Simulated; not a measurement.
Reactions of C₂H₈N₂Si (`N=C([SiH3])CN`).

Isolated molecules relaxed with PBE0-D4/def2-TZVP; ΔE leaves out vibrations. CBS: MP2 limit from def2 TZ/QZ plus the TZ coupled-cluster correction, frozen cores. This one scheme is used for every species. Double bonds are as drawn, so ΔE can hold a change between cis and trans. DFT in def2-TZVPP. B3LYP here is the variant with VWN-RPA as its local correlation; programs differ in this. def2 core potentials past Kr. For Ge, Sn outer-core shells are correlated without core-valence functions, which leaves a few kJ/mol of doubt a bond. Scalar relativity is left out up to krypton. Each species was taken in one conformer, which may not be the lowest. Close contacts that the SMILES don't draw, and that count in the energies: Si···N 2.37 Å in `NC1NC[SiH2]1`.

```
                                                                                   reaction  r2SCAN-D4 (kcal/mol)  ωB97M-V (kcal/mol)  B3LYP-D4 (kcal/mol)  PBE0-D4 (kcal/mol)  CCSD(T)/CBS(def2) (kcal/mol)
                                                  `N=C([SiH3])CN` + H–F → `N=C(F)CN` + SiH₄                  -2.6                -1.0                 -0.8                -0.1                           3.5
                      `N=C([SiH3])CN` + `O[Si](O)(F)CF` → `O[Si](O)(F)[SiH3]` + `N=C(CN)CF`                  -1.9                -0.2                 -1.0                -3.2                          -0.9
                                                          `N=C([SiH3])CN` → `NC/N=C/[SiH3]`                   7.7                 7.9                  7.0                 7.9                           7.3
                                                           `N=C([SiH3])CN` → `NC1NC[SiH2]1`                   7.3                 7.3                 10.4                 5.1                           8.2
                `N=C([SiH3])CN` + `N[SiH2][SiH](O)F` → `N[SiH2][SiH](F)[SiH3]` + `N=C(O)CN`                  21.0                24.8                 23.1                19.4                          25.7
                                                          `N=C([SiH3])CN` → `C/N=C/N[SiH3]`                 -25.4               -23.6                -25.1               -23.9                         -22.8
                               `N=C([SiH3])CN` + `[SH][GeH3]` → `NC[S][GeH3]` + `N=C[SiH3]`                   8.0                 7.5                  7.2                 7.9                           7.0
`N=C([SiH3])CN` + `[F][Sn]([SiH3])([Cl])[Cl]` → `[SiH3][Sn]([SiH3])([Cl])[Cl]` + `N=C(F)CN`                   4.4                 5.9                  5.7                 2.7                           8.5
                                                            `N=C([SiH3])CN` → `C=N[SiH2]NC`                 -26.8               -27.4                -28.1               -25.2                         -27.5
                            `N=C([SiH3])CN` + `FC[SiH2]BS` → `[SiH3][SiH2]BS` + `N=C(CN)CF`                  -9.8                -7.5                 -7.8               -10.7                          -8.1
```

Largest T1 diagnostic: 0.016, for `[SiH3][SiH2]BS`.

Wall times of runs on species here (2 to 13 atoms): PBE0-D4/def2-TZVPP single point (21 runs), 0.15 to 9 s each; B3LYP-D4/def2-TZVPP single point (21 runs), 0.25 to 14 s each; B97M-V/def2-TZVPP single point (12 runs), 0.45 to 24 s each; wB97M-V/def2-TZVPP single point (21 runs), 0.55 to 29 s each; PBE0-D4/def2-TZVP vibrational analysis (12 runs), 1.2 s to 5.4 min each; CCSD(T)/def2-TZVPP single point (21 runs), 0.25 s to 12 min each. They ran on 2 to 4 threads of various Arm Neoverse and Intel Xeon processors (where recorded). Some hosts were shared with other jobs. The program was a development build.
